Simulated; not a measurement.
Reactions of `CO[CH2][GaH2]`.

Calculated with an electronic-structure code (gas phase, PBE0-D4/def2-TZVP geometries, no zero-point term in ΔE). CCSD(T)/CBS is the MP2 limit (def2-TZVPP, def2-QZVPP) plus CCSD(T) − MP2 in def2-TZVPP, frozen cores. This one scheme is used for every species. Double bonds are as drawn, so ΔE can hold a change between cis and trans. Functionals use def2-TZVPP. For Ga, Ge outer-core shells are correlated without core-valence functions, which leaves a few kJ/mol of doubt a bond. Scalar relativity is left out up to krypton. Each species was taken in one conformer, which may not be the lowest.

```tsv
reaction	PBE-D4 (kJ/mol)	ωB97M-V (kJ/mol)	CCSD(T)/CBS(def2) (kJ/mol)
`CO[CH2][GaH2]` + `BO` → `O[BH][GaH2]` + `COC`	-13	-4	-3
`CO[CH2][GaH2]` + `CCN` → `CC[NH][GaH2]` + `COC`	-86	-84	-89
`CO[CH2][GaH2]` + `C/N=C\N` → `C/N=C/NC` + `O[CH2][GaH2]`	-19	-18	-19
`CO[CH2][GaH2]` + `BO` → `B[O][GaH2]` + `COC`	-85	-89	-88
`CO[CH2][GaH2]` + `[OH][Ge]([OH])([Cl])[Cl]` → `C[O][Ge]([OH])([Cl])[Cl]` + `O[CH2][GaH2]`	18	17	17
`CO[CH2][GaH2]` + H₂O → `COCO` + `[GaH3]`	17	15	28
`CO[CH2][GaH2]` + `NB1CS1` → `[GaH2][NH]B1CS1` + `COC`	-79	-80	-86
```

Largest T1 diagnostic: 0.016, for `B[O][GaH2]`.

Wall times of runs on species here: PBE0-D4/def2-TZVP vibrational analysis (15 runs), 0.8 s to 5.7 min each. They ran on 2 to 4 threads of various AMD EPYC, Arm Neoverse and Intel Xeon processors (where recorded), plus one NVIDIA H100 GPU for one of the runs. Some shared hosts and GPUs; development build.
